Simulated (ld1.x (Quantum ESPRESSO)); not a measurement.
# Pseudopotential generation for vanadium: ultrasoft, PBE, scalar-relativistic.

The input file (ld1.x (Quantum ESPRESSO) 7.5):

```
&input
   title='V', zed=23., rel=1, dft='PBE', iswitch=3,
   config='[Ar] 3d3 4s1.75 4p0.25',
   nld=3, rlderiv=2.30, eminld=-7.0, emaxld=5.0, deld=0.02
 /
 &inputp
   pseudotype=3, tm=.true., lloc=-1, rcloc=1.15,
   nlcc=.false.,
   which_augfun='PSQ', rmatch_augfun=1.20,
   file_pseudopw='V.UPF', file_wfcaegen='ae.wfc', file_wfcncgen='nc.wfc', file_beta='beta', file_chi='chi', file_wfcusgen='us.wfc'
 /
6
3S  1  0   2.00   0.00  1.25  1.35  0.0
4S  2  0   1.75   0.00  1.25  1.35  0.0
3P  2  1   6.00   0.00  1.70  2.10  0.0
4P  3  1   0.25   0.00  1.70  2.10  0.0
3D  3  2   3.00   0.00  1.10  1.25  0.0
3D  3  2   0.00   0.05  1.10  1.25  0.0
 &test
   configts(1)='3s2 3p6 3d3 4s1.75 4p0.25'
 /
```

Command:

```bash
ld1.x < V.in > V.out
```

The program printed (shortened: banner, matrices, multipoles, cross overlaps and the repeated all-electron block are left out):

```
Program LD1 v.7.5
     --------------------------- All-electron run ----------------------------

     V
     scalar relativistic calculation

     atomic number is 23.00
     dft =PBE   lsd =0 sic =0 latt =0  beta=0.20 tr2=1.0E-14
     Exchange-correlation= PBE
                           (   1   4   3   4   0   0   0)
     mesh =1181 r(mesh) = 100.93793 a.u. xmin = -7.00 dx = 0.01250
     1 Ry =  13.60569312 eV, c = 137.03599908

     n l     nl                  e(Ry)          e(Ha)          e(eV)
     1 0     1S 1( 2.00)      -394.3239      -197.1619     -5365.0498
     2 0     2S 1( 2.00)       -44.3196       -22.1598      -602.9988
     2 1     2P 1( 6.00)       -37.0079       -18.5039      -503.5181
     3 0     3S 1( 2.00)        -5.1896        -2.5948       -70.6080
     3 1     3P 1( 6.00)        -3.2644        -1.6322       -44.4145
     3 2     3D 1( 3.00)        -0.4054        -0.2027        -5.5163
     4 0     4S 1( 1.75)        -0.3621        -0.1811        -4.9273
     4 1     4P 1( 0.25)        -0.1195        -0.0597        -1.6253

     final scf error:  3.2E-15 reached in  29 iterations

     Etot =   -1897.952568 Ry,    -948.976284 Ha,  -25822.960201 eV

     Ekin =    1915.537197 Ry,     957.768599 Ha,   26062.211271 eV
     Encl =   -4516.737371 Ry,   -2258.368686 Ha,  -61453.342589 eV
     Eh   =     793.448718 Ry,     396.724359 Ha,   10795.419765 eV
     Exc  =     -90.201112 Ry,     -45.100556 Ha,   -1227.248649 eV

     normalization and overlap integrals

     s(1S/1S) =  1.000000  <r> =   0.0664  <r2> =    0.0059  r(max) =   0.0435
     s(2S/2S) =  1.000000  <r> =   0.3082  <r2> =    0.1123  r(max) =   0.2565
     s(2P/2P) =  1.000000  <r> =   0.2741  <r2> =    0.0926  r(max) =   0.2074
     s(3S/3S) =  1.000000  <r> =   0.9485  <r2> =    1.0381  r(max) =   0.8204
     s(3P/3P) =  1.000000  <r> =   1.0165  <r2> =    1.2185  r(max) =   0.8411
     s(3D/3D) =  1.000000  <r> =   1.4406  <r2> =    2.8118  r(max) =   0.8954
     s(4S/4S) =  1.000000  <r> =   3.3299  <r2> =   12.8251  r(max) =   2.7580
     s(4P/4P) =  1.000000  <r> =   4.6824  <r2> =   26.0493  r(max) =   3.6310

     ------------------------ End of All-electron run ------------------------

     --------------------- Generating US pseudopotential ---------------------

      Generating local potential from pseudized AE potential:
      Matching radius rcloc =   1.1500

      Local pseudo, rcloc= 1.150 Estimated cut-off energy=    18.63 Ry
      Wfc-us  3S rcutus= 1.336  Estimated cut-off energy=    29.13 Ry
      Wfc-us  4S rcutus= 1.336  Estimated cut-off energy=    55.17 Ry
      Wfc-us  3P rcutus= 2.095  Estimated cut-off energy=    19.88 Ry
      Wfc-us  4P rcutus= 2.095  Estimated cut-off energy=    37.75 Ry
      Wfc-us  3D rcutus= 1.239  Estimated cut-off energy=    73.64 Ry
      Wfc-us  3D rcutus= 1.239  Estimated cut-off energy=    75.24 Ry

     Q pseudized with Bessel functions
     Expected ecutrho=     304.2757 due to l1=  2   l2=  2

     ------------------- End of pseudopotential generation -------------------

     Computing logarithmic derivative in   2.30084
     Computing logarithmic derivative in   2.30084
     Computing the partial wave expansion
     R is outside the sphere for l=    0 j= 0.00
     R is outside the sphere for l=    0 j= 0.00
     R is outside the sphere for l=    1 j= 0.00
     R is outside the sphere for l=    1 j= 0.00
     R is outside the sphere for l=    2 j= 0.00
     R is outside the sphere for l=    2 j= 0.00

     ---------------------- Testing the pseudopotential ----------------------

     V
     scalar relativistic calculation

     atomic number is 23.00   valence charge is 13.00
     dft =PBE   lsd =0 sic =0 latt =0  beta=0.20 tr2=1.0E-14
     mesh =1181 r(mesh) = 100.93793 xmin = -7.00 dx = 0.01250

     n l     nl             e AE (Ry)        e PS (Ry)    De AE-PS (Ry)
     1 0     3S   1( 2.00)       -5.18959       -5.18959       -0.00000
     2 1     3P   1( 6.00)       -3.26441       -3.26440       -0.00001
     3 2     3D   1( 3.00)       -0.40544       -0.40544       -0.00000
     2 0     4S   1( 1.75)       -0.36215       -0.36214       -0.00001
     3 1     4P   1( 0.25)       -0.11946       -0.11946       -0.00000

     eps = 1.1E-15  iter =  6

     Etot =   -1897.952568 Ry,    -948.976284 Ha,  -25822.960201 eV
     Etotps =  -142.943859 Ry,     -71.471930 Ha,   -1944.850281 eV

     Ekin =      36.300168 Ry,      18.150084 Ha,     493.888945 eV
     Encl =    -314.083372 Ry,    -157.041686 Ha,   -4273.321971 eV
     Ehrt =     116.054632 Ry,      58.027316 Ha,    1579.003710 eV
     Ecxc =     -16.508230 Ry,      -8.254115 Ha,    -224.605913 eV
     Epseu=      35.292943 Ry,      17.646471 Ha,     480.184949 eV

     ---------------------- End of pseudopotential test ----------------------
```

The ghost test of this file was not conclusive. Its overlap operator is not positive definite in a basis up to 400 Ry (lowest eigenvalue p -1.97), so the file is unfit for use: the generalised eigenproblem breaks down once the basis is large enough, and its test numbers describe a broken file.

Generation and configuration tests took about 1.8 s on one core of a shared server CPU.
